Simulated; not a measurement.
Results of a calculation; reference values are marked as such.
The mean radii <r> (bohr) of the occupied orbitals of an atom or ion are listed with their occupations. Code: a radial shooting solver on a logarithmic mesh with Libxc functionals. Model: scalar-relativistic Kohn-Sham, exchange-only LDA, spin-polarised, spherical densities, point nucleus.

| orbital | occ. | <r> |
|---|---|---|
| 1s up | 1 | 0.01386 |
| 1s down | 1 | 0.01386 |
| 2s up | 1 | 0.05814 |
| 2s down | 1 | 0.05814 |
| 2p up | 3 | 0.05400 |
| 2p down | 3 | 0.05400 |
| 3s up | 1 | 0.1477 |
| 3s down | 1 | 0.1477 |
| 3p up | 3 | 0.1507 |
| 3p down | 3 | 0.1507 |
| 3d up | 5 | 0.1362 |
| 3d down | 5 | 0.1361 |
| 4s up | 1 | 0.2910 |
| 4s down | 1 | 0.2909 |
| 4p up | 1 | 0.3026 |

Name the element and its charge. Open shells, if any, are filled with parallel spins first.

Answer. Z = 91, protactinium, charge +60: Pa60+ in [Ar] 3d10 4s2 4p1. The 1s radius gives Z: for a bare nucleus <r> = (2 gamma + 1)/(2Z) with gamma = sqrt(1 - (Z/c)^2), 0.01371 bohr for Z = 91, and screening makes it slightly larger (0.01386 here). The occupations add up to 31, and the charge is Z minus that.

Timing: the calculation behind this took 0.19 s of wall time on one thread (processor not recorded).
